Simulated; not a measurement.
Results at the PBE0-D4/def2-TZVP geometry: HOMO energy (PBE/def2-TZVPP) -5.03 eV; HOMO–LUMO gap (B3LYP/def2-TZVPP) 5.68 eV; size of the dipole moment (PBE/def2-TZVPP) 2.14 D.

Each molecule was computed in one conformer, which needn't be the lowest.

**Question.** Which molecule gave them?
A. `C=C(C)NC=N`
B. `FC([SiH3])O[SiH3]`
C. `C=COB(C)S`
D. `C[SiH2][AlH][SnH3]`

**Answer.** A. The others give `C[SiH2][AlH][SnH3]`: -6.00, 4.20, 0.95; `FC([SiH3])O[SiH3]`: -6.80, 7.89, 1.13; `C=COB(C)S`: -5.94, 6.37, 1.31.

B3LYP here is the variant with VWN-RPA as its local correlation; programs differ in this.

Wall-clock times of runs on species here: PBE0-D4/def2-TZVP relaxation (4 runs), 28 s to 1.8 min each. They ran on 4 threads of Arm Neoverse V1 or Intel Xeon Platinum 8375C. Shared hosts; development build.
